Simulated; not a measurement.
Results at the PBE0-D4/def2-TZVP geometry: LUMO energy (B3LYP/def2-TZVPP) -1.20 eV; LUMO energy (ωB97M-V/def2-TZVPP) 1.01 eV; size of the dipole moment (B3LYP/def2-TZVPP) 2.88 D.

Each molecule was computed in one conformer, which needn't be the lowest.

**Question.** Which molecule gave them?
A. `CC[N](CC)[Ga]([Cl])[Cl]`
B. `C[CH](C)[Ga]([OH])[SH]`
C. `[SiH3][N]([SiH3])[GaH2]`
D. `C[O][Ga]([F])[F]`

**Answer.** A. The others give `C[CH](C)[Ga]([OH])[SH]`: -0.70, 1.21, 2.69; `C[O][Ga]([F])[F]`: -2.08, 0.25, 2.29; `[SiH3][N]([SiH3])[GaH2]`: -1.65, 0.28, 0.82.

B3LYP here is the variant with VWN-RPA as its local correlation; programs differ in this.

Wall times of runs on species here: PBE0-D4/def2-TZVP vibrational analysis (2 runs), 2.6 to 5.2 min each. They ran on 4 threads of Intel Xeon at 2.6 GHz (where recorded). Some shared hosts; development build.
